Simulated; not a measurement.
**Nudged elastic band run: C3H11NSi2**

The input (input.yaml):

```yaml
crystal:
  periodic: [false, false, false]
  atoms:
    - { symbol: C, position_ang: [-1.410898, -1.815544, -0.567397] }
    - { symbol: C, position_ang: [-0.452467, -0.919502, -0.841473] }
    - { symbol: C, position_ang: [0.031754, 0.105909, 0.135965] }
    - { symbol: "N", position_ang: [-0.59201, 0.10222, 1.439007] }
    - { symbol: Si, position_ang: [1.923658, -0.126428, 0.430792] }
    - { symbol: Si, position_ang: [-0.228518, 1.871603, -0.59492] }
    - { symbol: H, position_ang: [-1.890074, -1.823576, 0.421859] }
    - { symbol: H, position_ang: [-1.746546, -2.557398, -1.299214] }
    - { symbol: H, position_ang: [0.032306, -0.906014, -1.832018] }
    - { symbol: H, position_ang: [-0.379648, -0.69004, 2.052644] }
    - { symbol: H, position_ang: [-1.566451, 0.414178, 1.488363] }
    - { symbol: H, position_ang: [2.643836, -0.417147, -0.872805] }
    - { symbol: H, position_ang: [2.532566, 1.091286, 1.093004] }
    - { symbol: H, position_ang: [2.075111, -1.329, 1.347932] }
    - { symbol: H, position_ang: [-1.710247, 2.183435, -0.462183] }
    - { symbol: H, position_ang: [0.573154, 2.906404, 0.165668] }
    - { symbol: H, position_ang: [0.145273, 1.909214, -2.065024] }
basis:
  gaussian: { orbitals: "6-31G" }
hamiltonian:
  xc: lda
neb:
  order_check: false
  images: 7
  f_tol: 0.05
  max_iterations: 42
  final_atoms:
    - { symbol: C, position_ang: [-1.51215015, -1.77411682, -0.41724383] }
    - { symbol: C, position_ang: [-0.55646812, -0.91052631, -0.78770609] }
    - { symbol: C, position_ang: [0.04947865, 0.1056406, 0.12912616] }
    - { symbol: "N", position_ang: [-0.44839734, 0.13268019, 1.48483666] }
    - { symbol: Si, position_ang: [1.95186208, -0.18668752, 0.25096869] }
    - { symbol: Si, position_ang: [-0.23015133, 1.87301447, -0.59046404] }
    - { symbol: H, position_ang: [-1.89619129, -1.76222993, 0.61263797] }
    - { symbol: H, position_ang: [-1.93826169, -2.50824106, -1.10882884] }
    - { symbol: H, position_ang: [-0.16702264, -0.91657607, -1.81979981] }
    - { symbol: H, position_ang: [-0.19947535, -0.65645681, 2.08810425] }
    - { symbol: H, position_ang: [-1.40356288, 0.47515117, 1.62301399] }
    - { symbol: H, position_ang: [2.5402305, -0.529178, -1.10500974] }
    - { symbol: H, position_ang: [2.66102256, 1.01998248, 0.82761898] }
    - { symbol: H, position_ang: [2.14707101, -1.37526735, 1.17810714] }
    - { symbol: H, position_ang: [-0.01550365, 1.89271338, -2.09248626] }
    - { symbol: H, position_ang: [-1.67912154, 2.23168694, -0.30359917] }
    - { symbol: H, position_ang: [0.6774402, 2.88801067, 0.07092394] }
  initial_path:
    images:
      - { positions_ang: [[-1.410898, -1.815544, -0.567397], [-0.452467, -0.919502, -0.841473], [0.031754, 0.105909, 0.135965], [-0.59201, 0.10222, 1.439007], [1.923658, -0.126428, 0.430792], [-0.228518, 1.871603, -0.59492], [-1.890074, -1.823576, 0.421859], [-1.746546, -2.557398, -1.299214], [0.032306, -0.906014, -1.832018], [-0.379648, -0.69004, 2.052644], [-1.566451, 0.414178, 1.488363], [2.643836, -0.417147, -0.872805], [2.532566, 1.091286, 1.093004], [2.075111, -1.329, 1.347932], [-1.710247, 2.183435, -0.462183], [0.573154, 2.906404, 0.165668], [0.145273, 1.909214, -2.065024]] }
      - { positions_ang: [[-1.44931389, -1.82795776, -0.50880395], [-0.50209542, -0.92924959, -0.8049206], [0.0213664, 0.10627014, 0.14268087], [-0.55087076, 0.1108218, 1.46659316], [1.93086973, -0.11789393, 0.37478839], [-0.19753268, 1.87818822, -0.593599], [-1.9209237, -1.83105278, 0.48050045], [-1.80164466, -2.54618568, -1.24294978], [-0.04843014, -0.92994288, -1.79583649], [-0.37705933, -0.71488887, 2.04155797], [-1.55397228, 0.38445707, 1.50585018], [2.61598492, -0.34067941, -0.93946917], [2.54133918, 1.07373427, 1.06834363], [2.12296385, -1.33963036, 1.23350682], [-1.51173774, 2.08709237, -0.80327477], [0.23968305, 2.90695298, 0.20671534], [0.42217245, 2.02956439, -1.79148306]] }
      - { positions_ang: [[-1.48772977, -1.84037151, -0.45021089], [-0.55172384, -0.93899718, -0.76836819], [0.0109788, 0.10663128, 0.14939674], [-0.50973152, 0.1194236, 1.49417931], [1.93808146, -0.10935986, 0.31878479], [-0.16654736, 1.88477345, -0.592278], [-1.9517734, -1.83852956, 0.5391419], [-1.85674332, -2.53497336, -1.18668557], [-0.12916627, -0.95387176, -1.75965499], [-0.37447065, -0.73973775, 2.03047195], [-1.54149357, 0.35473615, 1.52333736], [2.58813385, -0.26421181, -1.00613333], [2.55011236, 1.05618253, 1.04368327], [2.1708167, -1.35026071, 1.11908164], [-1.31322847, 1.99074975, -1.14436654], [-0.0937879, 2.90750195, 0.24776268], [0.6990719, 2.14991478, -1.51794211]] }
      - { positions_ang: [[-1.52614566, -1.85278527, -0.39161784], [-0.60135226, -0.94874477, -0.73181579], [0.0005912, 0.10699243, 0.15611261], [-0.46859228, 0.12802541, 1.52176547], [1.94529319, -0.10082579, 0.26278118], [-0.13556204, 1.89135867, -0.59095701], [-1.9826231, -1.84600634, 0.59778335], [-1.91184197, -2.52376104, -1.13042135], [-0.20990241, -0.97780063, -1.72347348], [-0.37188198, -0.76458662, 2.01938592], [-1.52901485, 0.32501522, 1.54082454], [2.56028277, -0.18774422, -1.0727975], [2.55888554, 1.0386308, 1.0190229], [2.21866954, -1.36089107, 1.00465647], [-1.11471921, 1.89440712, -1.48545831], [-0.42725885, 2.90805093, 0.28881002], [0.97597136, 2.27026517, -1.24440117]] }
      - { positions_ang: [[-1.56456154, -1.86519902, -0.33302479], [-0.65098067, -0.95849236, -0.69526338], [-0.0097964, 0.10735357, 0.16282848], [-0.42745304, 0.13662721, 1.54935163], [1.95250491, -0.09229171, 0.20677758], [-0.10457672, 1.89794389, -0.58963601], [-2.01347279, -1.85348312, 0.65642479], [-1.96694063, -2.51254872, -1.07415714], [-0.29063854, -1.00172951, -1.68729197], [-0.36929331, -0.78943549, 2.00829989], [-1.51653614, 0.2952943, 1.55831172], [2.5324317, -0.11127663, -1.13946167], [2.56765872, 1.02107907, 0.99436254], [2.26652239, -1.37152143, 0.89023129], [-0.91620994, 1.79806449, -1.82655009], [-0.76072979, 2.9085999, 0.32985735], [1.25287081, 2.39061557, -0.97086023]] }
      - { positions_ang: [[-1.55145869, -1.84242847, -0.35407955], [-0.62735253, -0.94650085, -0.71837406], [0.00502236, 0.10692533, 0.1544029], [-0.43268911, 0.13564045, 1.53322289], [1.9523442, -0.11589067, 0.21782535], [-0.13597038, 1.89171154, -0.58984302], [-1.98415242, -1.83066982, 0.64547809], [-1.9597709, -2.5114718, -1.08282506], [-0.25973457, -0.98044115, -1.72041893], [-0.32683882, -0.75619082, 2.02825098], [-1.48829282, 0.34025852, 1.57448728], [2.5343814, -0.21575197, -1.13084869], [2.59099968, 1.02080492, 0.95267665], [2.23665955, -1.37245791, 0.96220025], [-0.69103337, 1.82172671, -1.89303413], [-0.99032773, 2.73937166, 0.17149322], [1.10901316, 2.51496434, -0.71041419]] }
      - { positions_ang: [[-1.53835584, -1.81965792, -0.37513431], [-0.6037244, -0.93450934, -0.74148473], [0.01984112, 0.10649708, 0.14597732], [-0.43792519, 0.1346537, 1.51709414], [1.95218349, -0.13948962, 0.22887313], [-0.16736403, 1.88547918, -0.59005003], [-1.95483204, -1.80785653, 0.63453138], [-1.95260116, -2.51039489, -1.09149299], [-0.22883059, -0.95915279, -1.75354589], [-0.28438433, -0.72294615, 2.04820207], [-1.46004951, 0.38522274, 1.59066285], [2.5363311, -0.32022732, -1.1222357], [2.61434064, 1.02053077, 0.91099076], [2.2067967, -1.37339439, 1.03416921], [-0.4658568, 1.84538893, -1.95951817], [-1.21992567, 2.57014342, 0.01312909], [0.9651555, 2.63931312, -0.44996814]] }
      - { positions_ang: [[-1.525253, -1.79688737, -0.39618907], [-0.58009626, -0.92251783, -0.76459541], [0.03465989, 0.10606884, 0.13755174], [-0.44316126, 0.13366694, 1.5009654], [1.95202279, -0.16308857, 0.23992091], [-0.19875768, 1.87924683, -0.59025703], [-1.92551167, -1.78504323, 0.62358468], [-1.94543143, -2.50931797, -1.10016092], [-0.19792662, -0.93786443, -1.78667285], [-0.24192984, -0.68970148, 2.06815316], [-1.43180619, 0.43018695, 1.60683842], [2.5382808, -0.42470266, -1.11362272], [2.6376816, 1.02025662, 0.86930487], [2.17693385, -1.37433087, 1.10613818], [-0.24068023, 1.86905115, -2.02600222], [-1.4495236, 2.40091518, -0.14523504], [0.82129785, 2.76366189, -0.1895221]] }
      - { positions_ang: [[-1.51215015, -1.77411682, -0.41724383], [-0.55646812, -0.91052631, -0.78770609], [0.04947865, 0.1056406, 0.12912616], [-0.44839734, 0.13268019, 1.48483666], [1.95186208, -0.18668752, 0.25096869], [-0.23015133, 1.87301447, -0.59046404], [-1.89619129, -1.76222993, 0.61263797], [-1.93826169, -2.50824106, -1.10882884], [-0.16702264, -0.91657607, -1.81979981], [-0.19947535, -0.65645681, 2.08810425], [-1.40356288, 0.47515117, 1.62301399], [2.5402305, -0.529178, -1.10500974], [2.66102256, 1.01998248, 0.82761898], [2.14707101, -1.37526735, 1.17810714], [-0.01550365, 1.89271338, -2.09248626], [-1.67912154, 2.23168694, -0.30359917], [0.6774402, 2.88801067, 0.07092394]] }
```

Launched with:

```bash
$ dft run input.yaml --threads 1 --pin off --max-ram 2048MiB --backend cpu --events-out ev --progress --plain --runs-dir out
```

Output, in part (warnings, iteration lines, the closing report on the highest movable image, with atoms numbered from 0):

```
NEB end point (image 0): max|allowed force component| = 1.329e-2 eV/Å (the criterion of neb.relax_end_points is 1.000e-2)
NEB end point (image 8): max|allowed force component| = 1.133e-2 eV/Å (the criterion of neb.relax_end_points is 1.000e-2)
NEB iter   1: max|band force component| = 6.019e0 eV/Å  barrier→ = 1.8784 eV  barrier← = 1.8785 eV  Δτ_max = 0.1992 Å  (246 SCF iters)
NEB iter   2: max|band force component| = 2.223e0 eV/Å  barrier→ = 0.4104 eV  barrier← = 0.4104 eV  Δτ_max = 0.1925 Å  (195 SCF iters)
NEB iter   3: max|band force component| = 1.604e0 eV/Å  barrier→ = 0.2630 eV  barrier← = 0.2630 eV  Δτ_max = 0.1150 Å  (188 SCF iters)
NEB iter   4: max|band force component| = 3.982e-1 eV/Å  barrier→ = 0.1245 eV  barrier← = 0.1245 eV  CI = image 4  Δτ_max = 0.0319 Å  (189 SCF iters)
NEB iter   5: max|band force component| = 1.685e-1 eV/Å  barrier→ = 0.1150 eV  barrier← = 0.1150 eV  CI = image 4  Δτ_max = 0.0549 Å  (190 SCF iters)
NEB iter   6: max|band force component| = 9.366e-2 eV/Å  barrier→ = 0.1095 eV  barrier← = 0.1095 eV  CI = image 4  Δτ_max = 0.0792 Å  (188 SCF iters)
NEB iter   7: max|band force component| = 6.423e-2 eV/Å  barrier→ = 0.1073 eV  barrier← = 0.1074 eV  CI = image 4  Δτ_max = 0.0409 Å  (190 SCF iters)
NEB iter   8: max|band force component| = 4.722e-2 eV/Å  barrier→ = 0.1069 eV  barrier← = 0.1070 eV  CI = image 4  Δτ_max = 0.0000 Å  (384 SCF iters)
Total energy: -20423.29910627 eV, -750.5423987462 hartree
Atom 0 at    -1.493408    -1.804523    -0.449325 Å, force    -0.002329    -0.009837     0.012381 eV/Å
Atom 1 at    -0.559486    -0.911825    -0.804009 Å, force     0.028824     0.019638     0.024664 eV/Å
Atom 2 at     0.022394     0.105301     0.130326 Å, force    -0.030492    -0.008281    -0.025693 eV/Å
Atom 3 at    -0.476648     0.088779     1.486424 Å, force     0.030169     0.000214     0.005854 eV/Å
Atom 4 at     1.925937    -0.171911     0.292032 Å, force     0.016547    -0.029543     0.027244 eV/Å
Atom 5 at    -0.215925     1.882089    -0.611429 Å, force    -0.024751    -0.031715     0.012464 eV/Å
Atom 6 at    -1.888921    -1.805464     0.576344 Å, force    -0.007280     0.001618    -0.003488 eV/Å
Atom 7 at    -1.894978    -2.545216    -1.148330 Å, force     0.003265     0.005292    -0.008403 eV/Å
Atom 8 at    -0.158612    -0.903072    -1.832125 Å, force    -0.004487    -0.002759    -0.003282 eV/Å
Atom 9 at    -0.321348    -0.769468     2.021177 Å, force    -0.004738    -0.013272    -0.005312 eV/Å
Atom 10 at    -1.359274     0.559369     1.691068 Å, force    -0.012198     0.014456    -0.000188 eV/Å
Atom 11 at     2.577330    -0.466935    -1.049076 Å, force    -0.007856     0.008124    -0.001809 eV/Å
Atom 12 at     2.590281     1.036998     0.916848 Å, force    -0.007103     0.008822    -0.003231 eV/Å
Atom 13 at     2.110189    -1.373906     1.203093 Å, force     0.011544    -0.005597    -0.005089 eV/Å
Atom 14 at    -1.278864     1.860965    -1.694022 Å, force     0.021198     0.022303    -0.003677 eV/Å
Atom 15 at    -0.667722     2.789038     0.516913 Å, force     0.010171     0.010705    -0.012890 eV/Å
Atom 16 at     1.069853     2.429381    -1.205709 Å, force    -0.020485     0.009832    -0.009545 eV/Å
Dipole moment:    -0.210303    -0.061252     0.040281 e Å
```

The forces met the threshold. A vibrational analysis at the climbing image gives one clearly imaginary mode, 131i cm⁻¹: a first-order saddle point. Limits of this set-up: no polarisation functions.

Final band (atoms are numbered from 1 in the order of the input):

| image | path coordinate (Å) | energy (kcal/mol) | dihedral Si5–C3–Si6–H17 (°) |
| --- | --- | --- | --- |
| 0 | 0.00 | 0.0 | 77 |
| 1 | 0.63 | 0.4 | 62 |
| 2 | 1.25 | 1.3 | 46 |
| 3 | 1.88 | 2.1 | 31 |
| 4 | 2.51 | 2.5 | 15 |
| 5 | 3.12 | 2.1 | 0 |
| 6 | 3.74 | 1.3 | -15 |
| 7 | 4.36 | 0.4 | -30 |
| 8 | 4.98 | 0.0 | -45 |

Run time: 3.1 min on 1 thread of Intel(R) Xeon(R) 6975P-C (Granite Rapids), with other jobs on the host, peak memory 0.18 GiB.
